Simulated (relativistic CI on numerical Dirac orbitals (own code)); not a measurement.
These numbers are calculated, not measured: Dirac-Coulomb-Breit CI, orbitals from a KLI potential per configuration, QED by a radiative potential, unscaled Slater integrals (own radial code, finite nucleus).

CI space (outside the closed core [Ar]): 3d10 4s, 3d10 4p, 3d10 4d, 3d10 4f, 3d10 5s, 3d10 5p, 3d10 5d, 3d10 5f, 3d10 5g, 3d10 6s, 3d9 4s2, 3d10 6p, 3d10 6d, 3d10 6f, 3d9 4s 4p, 3d10 7s, 3d9 4s 4d, 3d10 8s, 3d9 4s 4f, 3d9 4s 5s, 3d9 4s 5p, 3d9 4s 5d, 3d9 4s 5f. Double excitations out of closed p, d and f shells are left out; levels of such configurations are missing from the list, as are those of other unlisted configurations, and high levels can miss mixing partners.

At this charge energies of transitions that change n are usually good to better than 1 %, and those within a shell (Δn = 0) to a few per cent.

Outline of the computed level scheme of Fr LIX. Lowest level of each configuration: 3d10 4s 2S_1/2 at 0.00 eV; 3d10 4p 2P°_1/2 at 131.76 eV; 3d10 4d 2D_3/2 at 565.69 eV; 3d10 4f 2F°_5/2 at 820.79 eV; 3d10 5s 2S_1/2 at 1552.71 eV; 3d10 5p 2P°_1/2 at 1617.39 eV; 3d10 5d 2D_3/2 at 1824.67 eV; 3d10 5f 2F°_5/2 at 1940.83 eV; 3d10 5g 2G_7/2 at 1998.43 eV.

Some strong electric-dipole decays among the lowest 16 levels: 3d10 5g 2G_9/2 → 3d10 4f 2F°_7/2 (5.7e+13 s⁻¹); 3d10 5g 2G_7/2 → 3d10 4f 2F°_5/2 (5.6e+13 s⁻¹); 3d10 5f 2F°_7/2 → 3d10 4d 2D_5/2 (3.2e+13 s⁻¹); 3d10 5f 2F°_5/2 → 3d10 4d 2D_3/2 (2.9e+13 s⁻¹); 3d10 5s 2S_1/2 → 3d10 4p 2P°_3/2 (1.9e+13 s⁻¹); 3d10 5d 2D_5/2 → 3d10 4p 2P°_3/2 (1.6e+13 s⁻¹); 3d10 5p 2P°_1/2 → 3d10 4s 2S_1/2 (1.3e+13 s⁻¹); 3d10 5p 2P°_1/2 → 3d10 4d 2D_3/2 (1.0e+13 s⁻¹).

LS names give the leading component of a level, which can be under half, so a name can repeat, a term be missing and a line seem to break the LS rules.

Cost: the run behind this took 1.5 s (wall time) on one thread of AMD EPYC 7R43 (Zen 3). The host was shared with other jobs, which can slow a run.
